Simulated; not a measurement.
The same path of CH6Sn + H2O (11 atoms, charge 0, multiplicity 1) was run twice with different band settings. Lost on the way: Sn1–C2, O9–H11. Made: Sn1–O9, C2–H11.

These are results of an electronic-structure code, RKS PBE0-D4/def2-SVP, not measurements.

Relaxed end points:

```xyz
11
Properties=species:S:1:pos:R:3
Sn -0.184 -0.159 0.131
C -0.228 -0.185 2.290
H -0.785 -1.059 2.654
H 0.797 -0.231 2.684
H -0.717 0.724 2.668
H 1.403 -0.418 -0.468
H -0.868 1.268 -0.514
H -1.139 -1.487 -0.421
O 1.668 2.116 1.113
H 2.490 1.613 1.106
H 1.478 2.235 2.050
```

```xyz
11
Properties=species:S:1:pos:R:3
Sn 0.505 0.261 -0.726
C -0.246 0.318 3.189
H -1.222 0.153 2.711
H 0.203 -0.654 3.437
H -0.391 0.897 4.111
H 1.245 0.250 -2.274
H -1.053 0.951 -0.754
H 0.529 -1.308 -0.030
O 1.531 1.511 0.448
H 2.401 1.165 0.677
H 0.412 0.872 2.504
```

Common settings: movable images 7; climbing image yes; spring 5.0 eV/Å²; optimiser quadratic models (default); start path through a guess of the saddle point; force threshold 0.05 eV/Å; end points relaxed.

| run | iteration limit |
| --- | --- |
| 1 | 42 |
| 2 | 6 |

**Question.** What does each run give, and how far can it be trusted?

**Answer.** Run 1: converged after 19 iterations, highest image 1.642 eV above the first end. Neighbouring images differ by up to 1.3 eV, so the band resolves the path poorly. A vibrational analysis at the climbing image gives one clearly imaginary mode, 1318i cm⁻¹: a first-order saddle point.
Run 2: not converged after 6 iterations, highest image 1.735 eV above the first end. The band didn't meet its force threshold, so its energies are provisional: the largest band force was still 0.71 eV/Å, and over the last iterations the top moved between 1.51 and 1.74 eV.
The orbitals stay closed-shell, which can raise the energy where a bond breaks towards radicals; this wasn't checked here.

Timing: 5 timed runs behind this (1 unconverged or failed) lasted 35 s to 9 min of wall time each (median 2.6 min), on 2 threads of Intel Xeon Platinum 8259CL (Skylake/Cascade Lake). For example: PBE0-D4/def2-SVP relaxation (2 runs, 11 atoms), 35 to 48 s each; PBE0-D4/def2-SVP vibrational analysis, 3.1 min; PBE0-D4/def2-SVP path search (11 atoms), 9 min. The times give a sense of scale, and aren't a controlled comparison. The hosts were shared with other jobs. The program was a development build.
